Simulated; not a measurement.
Values are calculated unless marked as measured or tabulated.
The radon ion Rn37+, 49 electrons, occupied as [Kr] 4d10 4f3. Level of theory: scalar-relativistic Kohn-Sham, LDA (Slater exchange, VWN5 correlation), spin-polarised, spherical densities, finite nucleus; open shells are filled with parallel spins first (spin-orbit coupling, left out, can overturn this in heavy ions); Fermi nuclear charge, rms radius 5.6915 fm (a radial shooting solver on a logarithmic mesh with Libxc functionals). Some entries of the table are withheld. Estimate them.

| orbital | occ. | eigenvalue (eV) | <r^2> (bohr^2) |
|---|---|---|---|
| 1s down | 1 | -99945.20 | 0.0003157 |
| 1s up | 1 | -99945.19 | 0.0003157 |
| 2s up | 1 | -19405.14 | 0.004759 |
| 2s down | 1 | -19404.86 | 0.004758 |
| 2p up | 3 | -16691.30 | 0.004121 |
| 2p down | 3 | -16691.07 | 0.004121 |
| 3s up | 1 | -5858.067 | 0.03027 |
| 3s down | 1 | -5853.443 | 0.03025 |
| 3p up | 3 | -5088.584 | 0.03162 |
| 3p down | 3 | -5083.841 | 0.03158 |
| 3d up | 5 | -4354.002 | 0.02614 |
| 3d down | 5 | -4350.275 | 0.02610 |
| 4s up | 1 | -2382.854 | (1) |
| 4s down | 1 | -2376.584 | (2) |
| 4p up | 3 | -2113.047 | (3) |
| 4p down | 3 | -2107.154 | (4) |
| 4d up | 5 | -1827.763 | 0.1485 |
| 4d down | 5 | -1821.917 | 0.1488 |
| 4f up | 3 | -1540.476 | 0.1308 |
| 4f down | 0 | -1533.697 | 0.1313 |

Answer. 
(1) 4s up <r^2> (bohr^2): 0.1298
(2) 4s down <r^2> (bohr^2): 0.1300
(3) 4p up <r^2> (bohr^2): 0.1441
(4) 4p down <r^2> (bohr^2): 0.1444

Timing: the run behind this needed 0.2 s on one thread (processor not recorded).
